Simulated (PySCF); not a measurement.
Predicted microwave data (PBE0-D3(BJ)/def2-SVP geometry optimisation, gas phase (PySCF 2.14.0)) for one isomer of C7H10O2S:

```
Rotational constants : A = 1813, B = 1095, C = 850.8 MHz
Dipole components    : |μa| = 3.55 D, |μb| = 0.39 D, |μc| = 2.21 D
Inertial defect      : -146.21 u·Å²
κ                    : -0.49
```

Question: Which structure is it? (One computed conformer of each.)
A. `[CH3:1][CH2:2][CH2:3][C:4]1=[CH:5][CH:6]=[CH:7][S:8]1(=[O:9])=[O:10]` with C1–C2–C3–C4 -57°, C2–C3–C4–C5 128°
B. `[CH3:1][C:2]1=[CH:3][CH:4]=[CH:5][C@H:6]1[S:7]([CH3:8])(=[O:9])=[O:10]` with C5–C6–S7–C8 62°
C. `[CH2:1]=[C:2]([CH3:3])[C@@H:4]1[CH:5]=[CH:6][S:7](=[O:8])(=[O:9])[CH2:10]1` with C1–C2–C4–C5 -124°, C2–C4–C5–C6 -112°, C5–C6–S7–O8 103°, C6–S7–C10–C4 16°, C2–C4–C10–S7 106°
D. `[CH2:1]=[CH:2][C:3]1=[CH:4][CH2:5][CH2:6][CH2:7][S:8]1(=[O:9])=[O:10]` with C1–C2–C3–C4 176°, C3–C4–C5–C6 12°, C4–C5–C6–C7 -47°, C5–C6–C7–S8 68°, C6–C7–S8–O9 -166°

Answer: B. It is CC1=CC=C[C@H]1S(C)(=O)=O, an asymmetric top, point group C1. The candidates at the same level (rigid rotor, commonest isotopes):

```
                     SMILES  A (MHz)  B (MHz)  C (MHz)  μa (D)  μb (D)  μc (D)  Δ (u·Å²)  point group                        rotor
         C=CC1=CCCCS1(=O)=O     1786     1155    836.0    3.47    3.45    1.07   -115.87           C1               asymmetric top
         CCCC1=CC=CS1(=O)=O     1795     1020    870.1    0.26    4.30    0.03   -196.06           C1               asymmetric top
C=C(C)[C@@H]1C=CS(=O)(=O)C1     2444    821.8    775.1    4.18    2.35    0.79   -169.75           C1  near-prolate asymmetric top
   CC1=CC=C[C@H]1S(C)(=O)=O     1813     1095    850.8    3.55    0.39    2.21   -146.21           C1               asymmetric top
```

`C=CC1=CCCCS1(=O)=O` has B 5 % too high; `C=C(C)[C@@H]1C=CS(=O)(=O)C1` has A 35 % too high; `CCCC1=CC=CS1(=O)=O` has B 7 % too low. No structure here is proved a minimum.

Time and hardware: 4 timed runs behind this (PBE0-D3(BJ)/def2-SVP geometry optimisation; inputs of 20 atoms) took 2.5 to 12 min of wall time each, on one thread (processor not recorded).
